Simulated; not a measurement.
Ideal-gas functions of C$_{2}$H$_{3}$O$_{3}$Si (`[C]#C[Si](O)(O)O`) radical at 800 K and 1 bar, from a frequency run at PBE0-D4/def2-TZVP.

Molar mass 103.13 g/mol, point group C3 (symmetry number 3), electronic degeneracy 2, moments of inertia 127.184, 220.22, 220.275 u Å². Harmonic wavenumbers (cm⁻¹, unscaled): 91, 93, 154, 156, 257, 305, 305, 360, 360, 361, 614, 809, 809, 829, 853, 1007, 1008, 2160, 3930, 3930, 3932.

Use S(trans) = R[1.5 ln M + 2.5 ln T − 1.1517]; rotational temperatures θ = 24.2544 K / I; S(rot) = R[ln(√π/σ · √(T³/θAθBθC)) + 1.5]; for each mode x = 1.438777 ν̃/T, S = R[x/(eˣ − 1) − ln(1 − e⁻ˣ)] and H = RT x/(eˣ − 1); 1 cm⁻¹ = 0.0119627 kJ/mol; R = 8.31446 J/(mol·K).

Q: By hand: the entropy, in J/(mol·K).

A: Translation 187.2. Rotation: θ = 0.1907, 0.1101, 0.1101 K, giving 116.7. Vibration, mode by mode: 23.37, 23.19, 19.02, 18.91, 14.80, 13.41, 13.41, 12.07, 12.07, 12.05, 7.90, 5.89, 5.89, 5.72, 5.53, 4.43, 4.42, 0.85, 0.06, 0.06, 0.06, in all 203.1. Electronic 5.8. Sum 512.8 J/(mol·K).

Q: By hand: H − E and G − E in kJ/mol, counted from the electronic energy.

A: Zero-point energy ½ × 22323 × 0.0119627 = 133.5; thermal vibration 73.8; translation, rotation and pV give 4 RT = 26.6. H − E = 233.9 kJ/mol, and G − E = 233.9 − 800 × 512.8/1000 = -176.3 kJ/mol.

Vibration gives 40 % of the entropy, 46.6 J/(mol·K) of it from the modes under 150 cm⁻¹: soft modes count most, and the harmonic formula is weakest for them. The sum counts one conformer and one mirror image; others add a mixing term.

Wall times of runs on this molecule (9 atoms): PBE0-D4/def2-TZVP relaxation, 32 s; PBE0-D4/def2-TZVP vibrational analysis, 2.6 min. They ran on one NVIDIA H100 GPU, with 2 threads of AMD EPYC 7R13. The hosts and some GPUs were shared with other jobs. The program was a development build.
